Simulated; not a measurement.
Harmonic frequencies (cm⁻¹) at PBE0-D4/def2-TZVP from the program: 243, 309, 451, 505, 573, 701, 746, 758, 782, 877, 1043, 1077, 1215, 1333, 1457, 1716, 1940, 3173, 3261, 3301, 3835.

Each molecule was computed in one conformer, which needn't be the lowest.

Task: Which molecule is it?
A. `CBP`
B. `C[SiH]1[O][AlH]1`
C. `C=C1C=C1O`
D. `CC#CC=O`

Result: C.

Wall times of runs on species here: PBE0-D4/def2-TZVP vibrational analysis (4 runs), 62 s to 2.3 min each. They ran on 2 threads of various Arm Neoverse and Intel Xeon processors. Shared hosts; development build.
